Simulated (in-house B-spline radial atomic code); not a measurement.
A calculation on Rn⁴⁺ (with a hole in an inner shell): its settings, and results tabulated from the run. All numbers are computed (Dirac-Hartree-Fock, average of the jj configuration; Fermi nucleus of rms radius 5.6915 fm) with an all-electron radial atomic-structure program (B-spline basis), not measured.

In the input, a minus or plus after the letter marks the j = l - 1/2 or j = l + 1/2 subshell.

Command:
```bash
python run_scf.py task.json out
```
Settings (nuclear radius in fm, mass in u):
```
Z                86
configuration    1s2 2s2 2p6 3s2 3p6 3d10 4s2 4p6 4d10 4f-6 4f+7 5s2 5p6 5d10 6s2 6p3
hamiltonian      dirac
method           hf
spin_polarised   False
nucleus          fermi
rms_radius       5.6915
atomic_mass      222.01758
speed_of_light   137.035999084
```

Output (hartree, bohr):
```
 radial grid: 73 intervals, B-splines of order 8, outer radius 40.8511 bohr

 iter        energy (Eh)    residual
    1      -23585.205546    1.28e+00
    2      -23589.387321    1.88e-01
    3      -23589.967820    5.50e-02
    4      -23590.008485    1.83e-02
    5      -23590.014173    4.76e-03
    6      -23590.014581    1.19e-03
    7      -23590.014611    1.30e-04
    8      -23590.014612    2.91e-05
    9      -23590.014612    1.42e-06
   10      -23590.014612    1.55e-07

 total energy                    -23590.01461
 kinetic                           27936.1625
 electron-nucleus                 -59910.0730
 electron-electron                  8383.8959

 first-order corrections (not in the total)
   Gaunt                            32.8918
   retardation                      -3.4840
   frequency dependence             -0.7171
   self-energy                      25.4791
   Uehling                          -5.7579
   Wichmann-Kroll                    0.2824
   recoil                            0.0342

 orbital      occ     eigenvalue          <r>       <r^2>       <1/r>     <1/r^2>       <r^4>       r_max    small
 1s1/2      2.000     -3643.6528    0.0150432 0.000315313      109.17     31011.9 2.78763e-07    0.009128  1.09e-01
 2s1/2      2.000      -671.4099    0.0625021  0.00469464      27.239     4657.05 3.90842e-05     0.05363  2.54e-02
 2p1/2      2.000      -644.9265    0.0511003  0.00328713     27.1482     1471.33 2.29032e-05     0.03896  2.54e-02
 2p3/2      4.000      -543.7129    0.0604878  0.00445822     21.0706     608.456 3.90921e-05      0.0471  2.21e-02
 3s1/2      2.000      -169.5210     0.162313   0.0302999     9.98025     1084.97  0.00139388      0.1509  8.63e-03
 3p1/2      2.000      -157.5928     0.153253   0.0274794      9.8754     352.579  0.00120365      0.1404  8.56e-03
 3p3/2      4.000      -134.4064     0.170161   0.0336615     8.28693     148.523  0.00177961      0.1566  7.59e-03
 3d3/2      4.000      -115.2683     0.147644   0.0255906     8.16668     83.8438  0.00115813      0.1214  7.45e-03
 3d5/2      6.000      -110.4164     0.152681    0.027236     7.82669        75.5  0.00129576      0.1257  7.19e-03
 4s1/2      2.000       -43.8407     0.355296    0.142517     4.25564     286.255   0.0291325      0.3375  3.03e-03
 4p1/2      2.000       -38.5631     0.355333    0.143674     4.14542      92.041   0.0303115      0.3346  2.93e-03
 4p3/2      4.000       -32.5792     0.388578     0.17152     3.61829     39.6141   0.0430772      0.3659  2.59e-03
 4d3/2      4.000       -24.0488     0.388996    0.174449     3.42845     21.3139    0.047259      0.3557  2.38e-03
 4d5/2      6.000       -22.8435      0.39968    0.183909      3.3073      19.169   0.0524021      0.3653  2.29e-03
 4f5/2      6.000       -11.7027     0.397912     0.18652     3.00677     11.0273   0.0636973      0.3174  1.93e-03
 4f7/2      7.000       -11.4031     0.403469    0.191645     2.96148     10.6681   0.0671619      0.3218  1.89e-03
 5s1/2      2.000       -10.4942     0.765509    0.654579     1.81847     65.7775    0.604813      0.7175  8.74e-04
 5p1/2      2.000        -8.4615     0.805366    0.728218     1.70745     20.0178    0.766083      0.7446  7.91e-04
 5p3/2      4.000        -7.1710     0.881097    0.871253     1.51912     8.73713      1.0982      0.8125  6.81e-04
 5d3/2      4.000        -4.1011      1.01342     1.16745     1.29595     3.98975     2.09278      0.8978  5.16e-04
 5d5/2      6.000        -3.9092      1.04452      1.2398     1.25028     3.56705      2.3605      0.9239  4.87e-04
 6s1/2      2.000        -2.6139      1.72472      3.3118    0.757793     12.6708     15.5241       1.585  2.01e-04
 6p1/2      1.000        -2.0652      1.91121     4.07416    0.677768     3.54743     23.7153       1.742  1.65e-04
 6p3/2      2.000        -1.8485      2.08775      4.8525    0.611015     1.58487     33.4149       1.909  1.39e-04
```

Run time, properties included: 1.7 s on 1 thread of Arm Neoverse V1, with other jobs on the host.

For the Dirac Hamiltonian the kinetic term is c α·p + (β - 1)c².
